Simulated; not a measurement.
Results of a calculation; reference values are marked as such.
Coulomb parameter of the 5f shell of neutral curium in the model configuration [Rn] 5f6 6d1 7s2 7p1, as a second difference U = [E(n + 0.25) + E(n - 0.25) - 2 E(n)] / (0.25)^2 with all orbitals relaxed. "Bare": the charge of the atom changes with n. "Screened": the 7p shell takes up the change at fixed total charge, which measures U(5f,5f) + U(7p,7p) - 2 U(5f,7p). Level of theory: scalar-relativistic Kohn-Sham, r2SCAN, spin-unpolarised, spherical densities, finite nucleus; meta-GGA in the generalised Kohn-Sham scheme; Fermi nuclear charge, rms radius 5.8153 fm (a radial shooting solver on a logarithmic mesh with Libxc functionals).

case	configuration	E - E(n) (eV)
start	[Rn] 5f6 6d1 7s2 7p1	0.000
bare +0.25	[Rn] 5f6.25 6d1 7s2 7p1	-3.029
bare -0.25	[Rn] 5f5.75 6d1 7s2 7p1	3.750
screened +0.25	[Rn] 5f6.25 6d1 7s2 7p0.75	-2.688
screened -0.25	[Rn] 5f5.75 6d1 7s2 7p1.25	3.060

U(bare) = 11.534 eV, U(screened by 7p) = 5.946 eV, against the Slater integral F0(5f,5f) = 21.175 eV with frozen orbitals. The step up makes a negative ion, whose loosely bound charge lowers the bare value.

Cost: 5 timed runs behind this took 0.17 to 0.2 s of wall time each (median 0.18 s), on one thread (processor not recorded).
